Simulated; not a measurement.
Species: Es33+. Configuration: [Kr] 4d10 4f14 5s2 5p4.

All-electron calculation, non-relativistic Kohn-Sham, LB94 model potential, spin-polarised, spherical densities, point nucleus; open shells are filled with parallel spins first (spin-orbit coupling, left out, can overturn this in heavy ions); relativity is left out, which matters for an element this heavy. Program: a radial shooting solver on a logarithmic mesh with Libxc functionals.

Energy parts (Ry):
part                    energy
kinetic             60190.6215
electron-nucleus  -137675.7618
Hartree             18264.7338
(The LB94 potential has no energy functional, so no total or exchange-correlation energy is given.)

Orbitals (lengths in bohr, moments of r in powers of bohr; r(max) is where P^2 peaks):
| orbital | occ. | eigenvalue (Ry) | r(max) |
|---|---|---|---|
| 1s up | 1 | -8692.528 | 0.01014 |
| 1s down | 1 | -8692.526 | 0.01014 |
| 2s up | 1 | -1593.429 | 0.05471 |
| 2s down | 1 | -1593.401 | 0.05471 |
| 2p up | 3 | -1548.643 | 0.04229 |
| 2p down | 3 | -1548.594 | 0.04229 |
| 3s up | 1 | -465.9975 | 0.1470 |
| 3s down | 1 | -465.9649 | 0.1470 |
| 3p up | 3 | -443.5970 | 0.1375 |
| 3p down | 3 | -443.5596 | 0.1375 |
| 3d up | 5 | -401.6822 | 0.1067 |
| 3d down | 5 | -401.6519 | 0.1067 |
| 4s up | 1 | -173.8524 | 0.3166 |
| 4s down | 1 | -173.8410 | 0.3167 |
| 4p up | 3 | -163.1595 | 0.3123 |
| 4p down | 3 | -163.1489 | 0.3124 |
| 4d up | 5 | -143.1718 | 0.2981 |
| 4d down | 5 | -143.1653 | 0.2982 |
| 4f up | 7 | -115.3966 | 0.2468 |
| 4f down | 7 | -115.3871 | 0.2468 |
| 5s up | 1 | -86.95063 | 0.6081 |
| 5s down | 1 | -86.86826 | 0.6068 |
| 5p up | 3 | -82.17517 | 0.6164 |
| 5p down | 1 | -82.08292 | 0.6150 |

The highest occupied level is 5p down at -1116.8 eV. The spin density at the nucleus is -3.639 e/bohr^3 (1s -1.863, 2s 1.769, 3s 1.220, 4s 3.389, 5s -8.154). The electron density at the nucleus is 7.026e+05 e/bohr^3. The density falls to 0.001 e/bohr^3 at r = 1.38 bohr.

Cost: the calculation behind this took 0.24 s of wall time on one thread (processor not recorded).
